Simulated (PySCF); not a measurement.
Species: C3H7FOSi.
Numbering: `[O:1]=[C:2]([SiH3:3])[CH2:4][CH2:5][F:6]` (hydrogens: H7, H8, H9 on Si3; H10, H11 on C4; H12, H13 on C5)

Method: PBE0-D3(BJ)/def2-SVP geometry optimisation, gas phase in PySCF; density fitting, grid level 1; the optimiser is geomeTRIC in internal coordinates, started from a GFN2-xTB structure with every atom displaced at random (about 0.01 Å).

At the end of the run (lengths in Å): Si3–H9 1.492, Si3–H7 1.491, C4–H11 1.103, C2–C4 1.517, C5–H12 1.102, C2–Si3 1.946, C4–C5 1.515, Si3–C2–C4 120.6°, O1–C2–Si3 118.2°, C2–C4–C5 111.9°, O1–C2–C4 121.1°, O1–C2–C4–C5 112°, C2–C4–C5–F6 60°, H7–Si3–C2–O1 -82°, H10–C4–C2–O1 -8°.

**Question.** These geometries were met on the way; a selection of coordinates is given. Order them by energy above the end point, lowest first.
A. Si3–H9 1.432, Si3–H7 1.455, C4–H11 1.070, C2–C4 1.488, C5–H12 1.078, C2–Si3 1.922, C4–C5 1.536, Si3–C2–C4 117.4°, O1–C2–Si3 120.7°, C2–C4–C5 111.6°, O1–C2–C4 121.9°, O1–C2–C4–C5 118°, C2–C4–C5–F6 66°, H7–Si3–C2–O1 -90°, H10–C4–C2–O1 -1°
B. Si3–H9 1.491, Si3–H7 1.492, C4–H11 1.102, C2–C4 1.517, C5–H12 1.101, C2–Si3 1.945, C4–C5 1.516, Si3–C2–C4 120.6°, O1–C2–Si3 117.9°, C2–C4–C5 111.4°, O1–C2–C4 121.4°, O1–C2–C4–C5 109°, C2–C4–C5–F6 64°, H7–Si3–C2–O1 -82°, H10–C4–C2–O1 -11°
C. Si3–H9 1.494, Si3–H7 1.492, C4–H11 1.109, C2–C4 1.522, C5–H12 1.106, C2–Si3 1.942, C4–C5 1.517, Si3–C2–C4 120.6°, O1–C2–Si3 118.0°, C2–C4–C5 110.2°, O1–C2–C4 120.9°, O1–C2–C4–C5 106°, C2–C4–C5–F6 65°, H7–Si3–C2–O1 -81°, H10–C4–C2–O1 -13°

**Answer.** B (0.003 eV), C (0.015 eV), A (0.159 eV).

| step | E above end (eV) | rms distance from the end, all atoms (Å) | largest force (eV/Å) | rms shift of all bonds from the end (Å) |
| --- | --- | --- | --- | --- |
| 3 | 0.003 | 0.041 | 0.108 | 0.001 |
| 1 | 0.015 | 0.068 | 0.497 | 0.003 |
| 0 | 0.159 | 0.113 | 2.371 | 0.028 |

Rows stand in the order of the answer.

Cost: the PBE0-D3(BJ)/def2-SVP geometry optimisation behind this (13 atoms in its input) took 56 s on one thread of Arm Neoverse V1, with a peak memory of 0.51 GiB. The host was shared, so the time is rough.
